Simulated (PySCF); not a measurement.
Someone meant to run PySCF with PBE0/6-31G, IEF-PCM(water) on HF3Ge (SMILES [F][GeH]([F])[F]), singlet, geometry from GFN2-xTB.

Here is a job for PySCF.
```python
from pyscf import gto, scf, dft, solvent

mol = gto.M(
    atom='''
Ge    0.089235   -0.094909    0.254493
F    -0.992782    1.211913    0.346163
F     1.341003    0.454142   -0.754747
F    -0.726556   -1.263663   -0.670409
H     0.549507   -0.584447    1.567165
''',
    basis='6-31g',
    charge=0,
    spin=0,
    verbose=3,
)

mf = dft.RKS(mol)
mf.xc = 'pbe0'
mf.PCM()
mf.kernel()
```

Output, abridged:

```
converged SCF energy = -2376.26748313509
```

Problem. Why isn't this the intended calculation, and what should change?

Solution. mf.PCM() returns a new object, which wasn't kept. The run ends without an error, but with the wrong result: -2376.26748 Eh against -2376.27899 Eh for the correct input (7.22 kcal/mol). Mend: mf = mf.PCM().
```diff
 mf.xc = 'pbe0'
-mf.PCM()
+mf = mf.PCM()
+mf.with_solvent.method = 'IEF-PCM'
+mf.with_solvent.eps = 78.3553
 mf.kernel()
```
